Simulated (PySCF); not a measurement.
A mixed set of molecules. Level of theory: TDDFT wB97X-D/def2-SVPD, vertical, gas phase, core orbitals frozen in the response (PySCF). Geometries: PBE0-D3(BJ)/def2-SVP; one conformer of each isolated species. Triplets are in the Tamm–Dancoff approximation.

Question: Rank by computed LUMO energy, lowest first.
A. `C#C[C@@H](C[SiH3])C[SiH2]C=C`
B. `[C@H]12C[C@@H]([C@H]([C@@H]2F)CO)C1`
C. `C[SiH2]C(F)(F)F`
D. `[C-]#[N+]c1c(F)c(F)c(F)c(F)c1F`
E. `Fc1cccc(Cl)c1`
F. `C[SiH2]S[SiH3]`
G. `[SiH3]N=P12C=CC(C=C1)C=C2`

Answer: D (-0.51 eV), G (0.42 eV), E (0.79 eV), A (1.28 eV), F (1.60 eV), C (1.86 eV), B (2.28 eV).

```tsv
SMILES	LUMO (eV)	T1 (eV)	f (S1)	gap (eV)	HOMO (eV)	S1 mainly
[C-]#[N+]c1c(F)c(F)c(F)c(F)c1F	-0.51	3.82	0.016	9.51	-10.02	H-1→L (69%)
[SiH3]N=P12C=CC(C=C1)C=C2	0.42	3.70	0.001	8.99	-8.57	H→L (88%)
Fc1cccc(Cl)c1	0.79	4.10	0.014	9.93	-9.14	H→L (46%)
C#C[C@@H](C[SiH3])C[SiH2]C=C	1.28	4.35	0.000	10.78	-9.51	H-1→L+3 (22%)
C[SiH2]S[SiH3]	1.60	5.86	0.022	10.74	-9.15	H→L (95%)
C[SiH2]C(F)(F)F	1.86	–	0.019	13.17	-11.31	H→L (76%)
OC[C@@H]1[C@H]2C[C@H](C2)[C@H]1F	2.28	7.22	0.006	12.22	-9.94	H→L (48%)
```

H and L stand for HOMO and LUMO; a dash means that no computed state gives the value.

- `[C-]#[N+]c1c(F)c(F)c(F)c(F)c1F`: Löwdin shares by element: HOMO carbon 37% or more, nitrogen 12%, fluorine 9% or more (atoms not listed hold the other 43%); LUMO carbon 47% or more, nitrogen 12% (atoms not listed hold the other 41%).
- `[SiH3]N=P12C=CC(C=C1)C=C2`: Löwdin shares by element: HOMO nitrogen 50%, silicon 12%, phosphorus 12%, hydrogen 6% or more (atoms not listed hold the other 19%); LUMO carbon 66% or more (atoms not listed hold the other 34%).
- `Fc1cccc(Cl)c1`: Löwdin shares by element: HOMO carbon 53% or more, chlorine 19% (atoms not listed hold the other 28%); LUMO carbon 73% or more (atoms not listed hold the other 27%).
- `C#C[C@@H](C[SiH3])C[SiH2]C=C`: Löwdin shares by element: HOMO carbon 70% or more (atoms not listed hold the other 30%); LUMO carbon 67% or more, silicon 9% or more, hydrogen 5% or more (atoms not listed hold the other 19%).
- `C[SiH2]S[SiH3]`: Löwdin shares by element: HOMO sulfur 69%, silicon 19%; LUMO silicon 36%, sulfur 29%, hydrogen 8% or more (atoms not listed hold the other 27%).
- `C[SiH2]C(F)(F)F`: Löwdin shares by element: HOMO fluorine 27% or more, carbon 23% or more, silicon 20% (atoms not listed hold the other 30%); LUMO silicon 34%, carbon 20% or more, hydrogen 17% or more (atoms not listed hold the other 29%).
- `OC[C@@H]1[C@H]2C[C@H](C2)[C@H]1F`: Löwdin shares by element: HOMO oxygen 52%, carbon 24% or more, hydrogen 8% or more (atoms not listed hold the other 16%); LUMO carbon 19% or more, oxygen 12%, hydrogen 8% or more (atoms not listed hold the other 62%).

Time and hardware: 7 timed runs behind this (TDDFT wB97X-D/def2-SVPD; inputs of 11 to 23 atoms) took 22 s to 14 min of wall time each (median 92 s), on 1 to 2 threads of Intel Xeon Platinum 8375C or Intel Xeon Platinum 8559C (where recorded). Some hosts were shared with other jobs, which can slow a run.
